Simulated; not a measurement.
Cartesian coordinates in Å:
```
C -1.492 -0.701 -1.100
S 0.175 -1.363 -0.867
C 0.883 -0.185 0.065
C 1.457 0.627 0.765
Se 2.364 1.934 1.622
H -1.451 0.255 -1.618
H -1.996 -0.596 -0.141
H -2.022 -1.430 -1.716
H 2.082 1.460 2.991
```

The species carries charge 0 and has multiplicity 1.

(1) List the PBE/def2-TZVPP orbital energies in eV (the Gaussian-basis code of the program). (An estimate is asked.)

Results:

(1) Computed: Occupied: -12303.05, -2396.57, -1563.00, -1403.79, -1403.76, -1403.69, -269.83, -269.50, -269.43, -209.44, -206.00, -155.62, -155.50, -155.33, -151.37, -151.25, -151.03, -54.48, -54.46, -54.28, -54.19, -54.17, -20.59, -19.31, -17.74, -16.28, -12.12, -11.29, -10.80, -10.45, -9.44, -8.92, -7.88, -7.74, -5.60, -5.43. Lowest empty: -1.18, -1.04, -0.24, 0.22, 0.66, 0.99, 1.50, 2.18.
